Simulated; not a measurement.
Consider the atomization: `[CH3][SnH]([AlH2])[SiH3]` → Al• + C• + 9 H• + Si• + Sn•.

Isolated molecules relaxed with PBE0-D4/def2-TZVP; ΔE leaves out vibrations. CCSD(T)/CBS adds triple-zeta CCSD(T) − MP2 to the extrapolated MP2 energy (def2 sets, frozen cores). This one scheme is used for every species, atoms too. Functionals use def2-TZVPP. HSE06 is defined as in plane-wave codes. Open shells (•) are unrestricted, without spin–orbit coupling. Spin–orbit coupling would lower the free atoms: a little for Al, C, Si; strongly for Sn. Elements past krypton have def2 core potentials. Bonds to Sn are less sure, by a few kJ/mol each and by 10 to 20 or more in all where they break to atoms, as the def2 sets lack core-valence functions.

| level | ΔE (kJ/mol) | difference from CCSD(T)/CBS |
| --- | --- | --- |
| revPBE-D4 | 3628.1 | -120.4 |
| HSE06-D4 | 3683.4 | -65.1 |
| ωB97X-V | 3753.2 | 4.7 |
| PBE | 3659.5 | -89.0 |
| r2SCAN | 3712.8 | -35.7 |
| CCSD/def2-SVP | 3479.7 | -268.8 |
| CCSD(T)/def2-SVP | 3505.8 | -242.7 |
| HF/def2-TZVPP | 2807.6 | -940.9 |
| SCS-MP2/def2-TZVPP | 3645.1 | -103.4 |
| CCSD/CBS(def2) | 3712.2 | -36.3 |
| CCSD(T)/CBS | 3748.5 | 0 |

Largest T1 diagnostic among the species: 0.018.

In def2-TZVPP, CCSD(T) changes the Hartree–Fock value by +847.9 kJ/mol (the triples alone add +36.2 kJ/mol) and MP2 changes it by +800.9 kJ/mol; breaking electron pairs costs correlation energy, which Hartree–Fock lacks. The D4 term adds +44.9 kJ/mol with B3LYP and +24.2 kJ/mol with PBE0; it sums over pairs of atoms, weighted by their polarisabilities, and B3LYP, whose exchange is more repulsive, gets the larger term. At CCSD(T), def2-SVP lies −242.7 kJ/mol from the extrapolated value and def2-TZVPP −93.0 kJ/mol: correlation converges slowly with the basis, and small sets miss more of it in the bonded molecule than in its fragments.

B3LYP here is the variant with VWN-RPA as its local correlation; programs differ in this.

For atomizations the MP2-based limit and the directly extrapolated one differ by several kJ/mol either way, and by 10 to 25 for some Ge, Se and Sn compounds, so smaller differences from it don't rank the levels.

Wall times of runs on species here (13 atoms): PBE-D4/def2-TZVPP single point, 2.5 s; revPBE-D4/def2-TZVPP single point, 2.9 s; wB97X-V/def2-TZVPP single point, 7 s; CCSD(T)/def2-SVP single point, 9 s; CCSD(T)/def2-TZVPP single point, 2.8 min; PBE0-D4/def2-TZVP vibrational analysis, 3.9 min. They ran on 4 threads of Intel Xeon Platinum 8488C (where recorded). Some hosts were shared, so the times are rough. The program was a development build.
